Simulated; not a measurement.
Species: In XII. Configuration: [Ar] 3d10 4s2 4p(1/2: 1, 3/2: 4) 4d(3/2: 3, 5/2: 0) (not the ground configuration). All-electron calculation, Dirac Kohn-Sham, PBE, spin-unpolarised, spherical densities, finite nucleus; Fermi nuclear charge, rms radius 4.6156 fm. Program: a radial shooting solver on a logarithmic mesh with Libxc functionals.

Normalised radial functions P(r) = r R(r) (large component), r in bohr:

```
   r/bohr * 4s1/2, o 4d5/2 (the largest magnitude, 1.33, reaches the edge; | marks zero, & curves that meet)
 0.001319                             o*
 0.001499                             o *
  0.00169                             o *
 0.001921                             o *
 0.002183                             o *
 0.002481                             o *
  0.00282                             o  *
 0.003205                             o  *
 0.003613                             o  *
 0.004107                             o   *
 0.004668                             o   *
 0.005305                             o   *
 0.006029                             o    *
 0.006853                             o    *
 0.007726                             o    *
 0.008781                             o     *
 0.009981                             o     *
  0.01134                             o     *
  0.01289                             o     *
  0.01465                             o     *
  0.01665                             o     *
  0.01878                             o     *
  0.02134                             o    *
  0.02426                             o   *
  0.02757                             o  *
  0.03133                             |o*
  0.03561                             |&
  0.04015                            *|o
  0.04563                          *  | o
  0.05186                        *    | o
  0.05895                      *      |  o
    0.067                    *        |  o
  0.07614                   *         |   o
  0.08585                   *         |    o
  0.09758                   *         |      o
   0.1109                     *       |       o
    0.126                        *    |         o
   0.1433                            *|          o
   0.1628                             |  *        o
   0.1836                             |       *    o
   0.2086                             |           *o
   0.2371                             |            o *
   0.2695                             |          o   *
   0.3063                             |       o     *
   0.3482                             |    o   *
   0.3957                             o *
   0.4461                        &    |
   0.5071                * o          |
   0.5763        *    o               |
    0.655    *    o                   |
   0.7444  *   o                      |
   0.8461   * o                       |
    0.954      o*                     |
    1.084         o  *                |
    1.232             o   *           |
    1.401                 o    *      |
    1.592                     o   *   |
    1.809                        o  * |
     2.04                          o *|
    2.318                            o*
    2.635                            o*
    2.995                             &
```

4s1/2: eigenvalue -326.84 eV, 3 radial nodes at r = 0.0372, 0.149, 0.411 bohr, <r> = 0.799 bohr, 90 % of the charge inside 1.14 bohr. 4d5/2 (empty): eigenvalue -213.23 eV, 1 radial node at r = 0.395 bohr, <r> = 0.922 bohr, 90 % of the charge inside 1.36 bohr.

Cost: the run behind this took 0.17 s on one thread (processor not recorded).
